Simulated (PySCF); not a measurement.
Lowest empty level (eV) of eight silicon and germanium compounds: PBE beside PBE0, computed with PySCF for isolated molecules in the bases named; differences from unrounded values. The eight are the first of their class met in an unordered collection, after screening for sound electronic states; none was chosen by its value. Each molecule has one DFT geometry for both levels.

```csv
molecule,basis,PBE0,PBE,difference
"C3H7NSi, SMILES [SiH3]N1C=CC1",def2-TZVP,0.43,-0.49,-0.92
"C3H7ClOSi, SMILES O[Si@@H](C(Cl)=C)C",def2-TZVP,-0.62,-1.57,-0.95
"CH5ClFNSi2, SMILES N1[Si@@H](Cl)[Si@@H](C1)F",def2-TZVP,-0.80,-1.65,-0.85
"chloro(silyloxy)silane (ClH5OSi2), SMILES [SiH3]O[SiH2]Cl",def2-TZVP,-0.19,-1.07,-0.88
"Si(AsH2)(F)3 (AsF₃H₂Si), SMILES F[Si]([AsH2])(F)F",def2-TZVP,-0.30,-1.15,-0.84
"C₂H₄Cl₂Si₂, SMILES C#C[Si]([SiH3])(Cl)Cl",def2-TZVP,-1.13,-2.01,-0.88
"Si(F)(Br)(OH)(NH2) (BrFH3NOSi), SMILES N[Si](O)(F)Br",def2-TZVP,0.22,-0.69,-0.91
"Si(Cl)2(Me)(OH) (CH₄Cl₂OSi), SMILES O[Si](Cl)(Cl)C",def2-TZVP,0.39,-0.58,-0.96
```

PBE lies below PBE0 in 8 and above it in 0 of the eight; the mean signed difference is -0.90 and the largest -0.96 eV.
